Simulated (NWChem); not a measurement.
Molecule: BNH5Cl; SMILES of its parts BCl.N

```xyz
8

B     -0.8110    -0.4023     0.0000
H     -1.4403    -0.5873     1.0350
H     -1.4401    -0.5875    -1.0351
Cl     0.1223     1.2117     0.0000
N      0.3775    -1.5256     0.0004
H      0.9806    -1.4090    -0.8287
H      0.0030    -2.4866     0.0014
H      0.9813    -1.4074     0.8287
```
Atoms are numbered in this order, from 1.

Level: PBE-D3(BJ)/def2-SVP (NWChem), optimised geometry, unscaled harmonic frequencies. 

Problem. List the harmonic frequencies with IR intensities, and the thermochemistry.

Solution. 
```
frequency (cm⁻¹)  IR intensity (km/mol)
----------------  ---------------------
189                                 0.1
269                                17.4
607                                 9.2
640                                 1.5
686                                31.9
845                                15.2
846                                 2.7
1040                               26.2
1117                              153.6
1144                               49.0
1268                              118.4
1544                               30.8
1574                               19.1
2430                              147.2
2499                              183.6
3348                                1.3
3462                               36.4
3474                               29.9
```

- zero-point energy = 38.6 kcal/mol
- thermal correction to the enthalpy at 298.15 K (with zero-point energy) = 42.0 kcal/mol
- heat capacity Cv = 14.7 cal/(mol K)
- entropy at 298.15 K and 1 atm (symmetry number 1) = 67.8 cal/(mol K)
- dipole moment = 6.11 D

Rigid rotor and harmonic oscillator.
